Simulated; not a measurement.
Reactions of H$_{2}$S$_{2}$Si (`S[Si]S`).

Program: an electronic-structure code. Geometries: PBE0-D4/def2-TZVP. ΔE: electronic, gas phase. CCSD(T)/CBS is the MP2 limit (def2-TZVPP, def2-QZVPP) plus CCSD(T) − MP2 in def2-TZVPP, frozen cores. Small cases extrapolate CCSD(T) itself. Functionals use def2-TZVPP. Elements past krypton have def2 core potentials. For Br, Ge, Sn outer-core shells are correlated without core-valence functions, which leaves a few kJ/mol of doubt a bond. Scalar relativity is left out up to krypton. Each species was taken in one conformer, which may not be the lowest.

```csv
reaction,PBE-D4 (kcal/mol),CCSD/CBS(def2) (kcal/mol),PBE0-D4 (kcal/mol),r2SCAN-D4 (kcal/mol)
`S[Si]S` + `[NH2][GeH]` → `[SiH]S` + `[NH2][Ge][SH]`,-1.1,-2.0,-1.4,-1.6
`S[Si]S` + `CC(O)N[SiH3]` → `O[Si]S` + `CC(S)N[SiH3]`,-5.8,-8.1,-5.6,-6.1
`S[Si]S` + `C[SiH2][SnH2][F]` → `F[Si]S` + `C[SiH2][SnH2][SH]`,-12.8,-16.3,-14.3,-13.5
`S[Si]S` + H–F → `F[Si]S` + H₂S,-10.9,-14.5,-10.9,-13.1
`S[Si]S` + `N[SiH2]S[SiH3]` → `N[Si]S` + `[SiH3]S[SiH2]S`,-2.0,-2.5,-2.3,-2.1
`S[Si]S` + `C[Si]Br` → `S[Si]Br` + `C[Si]S`,-3.4,-2.7,-3.2,-3.4
`S[Si]S` + `[CH3][Ge][F]` → `C[Si]S` + `[F][Ge][SH]`,-5.0,-3.9,-4.7,-5.2
`S[Si]S` + `[SiH3]N[SiH3]` → `[SiH3]N([SiH3])[Si]S` + H₂S,3.4,2.4,3.4,3.7
`S[Si]S` + `F[Si]N([SiH3])[SiH3]` → `[SiH3]N([SiH3])[Si]S` + `F[Si]S`,6.4,7.9,7.0,7.7
`S[Si]S` + `O[SiH2]OCF` → `F[Si]S` + `O[SiH2]OCS`,-14.9,-17.3,-14.6,-15.2
```

(1) Give the CCSD(T)/CBS values in the same order. (An estimate is asked.)

Largest T1 diagnostic: 0.016, for `[SiH]S`.

Extrapolated directly: `S[Si]S` + H–F → `F[Si]S` + H₂S.

Results:

(1) Computed: -1.7, -8.1, -15.7, -13.0, -2.4, -2.9, -3.9, 1.8, 7.5, -17.3 kcal/mol.

Wall times of runs on species here (2 to 14 atoms): PBE-D4/def2-TZVPP single point (25 runs), 0.2 to 6 s each on 2 to 4 threads; CCSD(T)/def2-QZVPP single point (10 runs), 0.75 s to 11 min each on 2 to 4 threads, plus one NVIDIA H100 GPU for 2 of the runs. They ran on various AMD EPYC, Arm Neoverse and Intel Xeon processors (where recorded). Some hosts and some GPUs were shared with other jobs. The program was a development build.
